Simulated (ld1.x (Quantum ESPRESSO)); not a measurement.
## Mn TM: all-electron and pseudo phase curves

```json
{"Element": "manganese (Mn)", "Generator": "ld1.x (Quantum ESPRESSO) 7.5", "Type": "norm-conserving Troullier–Martins (Kleinman–Bylander form)", "Functional": "PBE", "Relativity": "scalar-relativistic", "Frozen core": "[Ne]", "Valence charge": "15", "Reference configuration": "3s2 3p6 3d5 4s1.5 4p0.5", "Partial waves": "3s (bound): rc 0.95 bohr; 3p (bound): rc 0.90 bohr; 3d (bound): rc 1.75 bohr", "Local potential": "all-electron potential smoothed inside 1.00 bohr (lloc = -1)", "Core correction": "Bessel-smoothed model core, default radius (core density twice the valence density)"}
```

Occupied shells without a wave of their own: 4p, 4s. They enter only through the test configuration that unscreens the potential, and ld1.x also counts them in the model core charge.

The phase is arctan(r·u′/u) with u = r·R(r), unwrapped; energies in Ry, scanned from -8 to 5 Ry. A pole is an energy at which the radial function vanishes at the test radius. The pseudo phase is shifted by a multiple of π to meet the all-electron one at the reference energy, and phase errors are pseudo minus all-electron; the curves can meet again beyond the range given. Levels narrower than the energy grid can be missing from the lists of poles.

| channel | radius (bohr) | reference energy (Ry) | poles, all-electron | poles, pseudo | unbroken range about the reference energy with phases within 0.05 rad | phase error 1 Ry above the reference energy (rad) |
| --- | --- | --- | --- | --- | --- | --- |
| s | 1.89 | -6.37 | -6.22 | -6.22 | below 0.2 | -0.000 |
| p | 1.89 | -4.07 | -3.82 | -3.82 | the whole range | -0.000 |
| d | 1.89 | -0.56 | 0.05 | 0.06 | below 2.4 | +0.006 |

ld1.x takes every shell without a wave as core, so the model core holds the 4p, 4s electrons as well and exchange and correlation see them twice. This cancels in the reference configuration, but the file is broken for other ones, and its errors say nothing about a proper core correction.

Phases in the d channel:

```tsv
E (Ry)	all-electron	pseudo
-8.00	1.384	1.384
-7.52	1.378	1.378
-7.04	1.372	1.372
-6.56	1.364	1.364
-6.08	1.356	1.356
-5.60	1.347	1.347
-5.12	1.336	1.336
-4.64	1.323	1.323
-4.16	1.308	1.308
-3.68	1.288	1.289
-3.20	1.264	1.265
-2.72	1.230	1.232
-2.24	1.180	1.182
-1.76	1.091	1.094
-1.28	0.874	0.879
-0.80	-0.103	-0.100
-0.32	-1.336	-1.335
0.16	-1.611	-1.607
0.64	-1.730	-1.722
1.12	-1.812	-1.800
1.60	-1.891	-1.870
2.08	-1.983	-1.947
2.56	-2.110	-2.046
3.04	-2.311	-2.187
3.52	-2.668	-2.411
4.00	-3.241	-2.787
4.48	-3.799	-3.320
4.96	-4.133	-3.799
```

The calculation behind this took 1.1 s of wall time on one thread (processor not recorded).
